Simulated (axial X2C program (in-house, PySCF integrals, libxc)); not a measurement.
# Low determinants of SiAt⁻ at the PBE0 level, spin-free

All values were computed with an axial X2C code built on PySCF integrals. Spin-free means the one-electron spin-free X2C Hamiltonian. Basis: At dyall-acv3z [13s15p11d6f1g], Si dyall-av3z [9s8p3d2f] (cores contracted in-house); Gaussian nuclei, density fitting, unrestricted open shells. Masses: At 209.987 u, Si 27.977 u.

Search at 2.787 Å (vertical energies from the lowest determinant):

```
ΔE (eV)           state  electrons beyond evenly filled partner blocks  electrons in σ, π, δ, φ
   0.00  M_S = 1, Λ = 0                                       π+α, π-α               38 42 16 4
   0.76  M_S = 0, Λ = 0                                       π+β, π-α               38 42 16 4
   0.76  M_S = 0, Λ = 2                                       π+α, π+β               38 42 16 4
   1.54  M_S = 1, Λ = 1                                        σα, π+α               39 41 16 4
   1.70  M_S = 0, Λ = 1                                        σα, π+β               39 41 16 4
   2.81  M_S = 1, Λ = 2                                        2 × π+α               38 42 16 4
   3.39  M_S = 2, Λ = 0                               2 × σα, π+α, π-α               38 42 16 4
```

Lowest determinant, M_S = 1, Λ = 0 (beyond evenly filled blocks: π+α, π-α): Re = 2.748 Å, ωe = 228.9 cm⁻¹.

The determinant in row 2 of the search, M_S = 0, Λ = 0 (beyond evenly filled blocks: π+β, π-α), was followed along the bond at PBE0; measured from the minimum of the lowest determinant it gives:

Te = 0.749 eV (6041 cm⁻¹), Re = 2.713 Å, ωe = 241.5 cm⁻¹.

(1) Compare the bond of the determinant in row 2 with that of the lowest one.

The search compares states at one distance, so a state with another bond length can lie lower; it is not exhaustive and yields mostly the lowest determinant of each block pattern, so other components and higher states of one pattern are missing. These are energies of single determinants, not of spin-adapted states; PBE0 term energies can be off by some tenths of an eV, and the functional has no current term. The lowest determinant need not be the ground state where others lie within half an eV. For an anion, determinants above electron detachment are held by the basis set. Spin–orbit coupling is large for these atoms, so the spin-free order is a model. The highest occupied level of some functionals is positive through self-interaction error; at Hartree–Fock it is bound. Row 2 is spin-contaminated (⟨S²⟩ = 1.00 against 0.00), so its values are not those of a pure state. Row 2 has a positive highest level at its minimum.

Answers

(1) At PBE0 its Re is 0.035 Å shorter and its force constant, which goes as ωe², is 1.11 times that of the lowest determinant. This determinant mixes spin states, so it has no term energy of its own.

Cost: 3 timed runs behind this (inputs of 2 atoms) needed 3.9 to 57 s of wall time each, on one thread (processor not recorded).
